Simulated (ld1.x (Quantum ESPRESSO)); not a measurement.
## Pt (Z = 78): RRKJ pseudisation with PBE, scalar-relativistic reference atom.

```
Element                 : Pt (Z = 78)
Generator               : ld1.x (Quantum ESPRESSO) 7.5
Type                    : norm-conserving RRKJ (Kleinman–Bylander form)
Functional              : PBE
Relativity              : scalar-relativistic
Frozen core             : [Xe]
Valence charge          : 24
Reference configuration : 4f14 5d9 6s1 6p0
Partial waves           : 6p (bound, empty): rc 2.45 bohr; 5d (bound): rc 1.85 bohr; 4f (bound): rc 0.60 bohr; 6s (bound): rc 2.25 bohr
Local potential         : the s channel
Core correction         : a·sin(br)/r model core inside 0.35 bohr
```

All-electron outer shells of the reference configuration (PBE, scalar-relativistic, ld1.x):

```csv
shell,level (eV),outermost node (bohr),outermost maximum (bohr)
5s,-101.82,0.49,0.87
4f,-70.08,–,0.38
5p,-56.02,0.53,0.98
5d,-6.14,0.57,1.26
6s,-5.66,1.14,2.38
6p,-0.84,1.36,3.69
```

Q: Does this generation succeed?

A: No. ld1.x (Quantum ESPRESSO) 7.5 stopped with "run_pseudo: Errors in PS-KS equation": the pseudo-atom solver did not find the valence states with the expected number of nodes, which is the usual sign of a ghost state. Before that it printed "Warning: n=4, l=3 expected 0 nodes, found 1".

Run time: the run behind this lasted 0.62 s of wall time on one thread (processor not recorded).
